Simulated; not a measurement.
All-electron atom: F5+ in [He] 2s2 (the NIST ground configuration).

Method: Dirac Kohn-Sham, PBE, spin-unpolarised, spherical densities, finite nucleus; Fermi nuclear charge, rms radius 2.8976 fm; computed with a radial shooting solver on a logarithmic mesh with Libxc functionals.

Energy parts (hartree):
| part | energy |
|---|---|
| total | -88.06536 |
| kinetic | 88.15938 |
| electron-nucleus | -188.68235 |
| Hartree | 19.27452 |
| exchange-correlation | -6.81691 |

Orbitals (lengths in bohr, moments of r in powers of bohr; <r^-3> diverges for s and p1/2; r(max) is where P^2 peaks):
| orbital | occ. | eigenvalue (hartree) | r(max) | <r^-3> | <r> |
|---|---|---|---|---|---|
| 1s1/2 | 2 | -30.04059 | 0.1142 | - | 0.1754 |
| 2s1/2 | 2 | -5.29804 | 0.6795 | - | 0.8043 |

The highest occupied level is 2s1/2 at -144.17 eV. The electron density at the nucleus is 481.9 e/bohr^3. For comparison, the ionisation energy in NIST's Atomic Spectra Database is 157.16 eV (measured). In exact Kohn-Sham theory the highest level is minus the ionisation energy, but local and semilocal functionals leave it too shallow, through self-interaction and a potential that decays too fast; potentials with the right tail come closer. The density falls to 0.001 e/bohr^3 at r = 1.91 bohr.

Run time: the calculation behind this took 0.02 s (wall time) on one thread (processor not recorded).
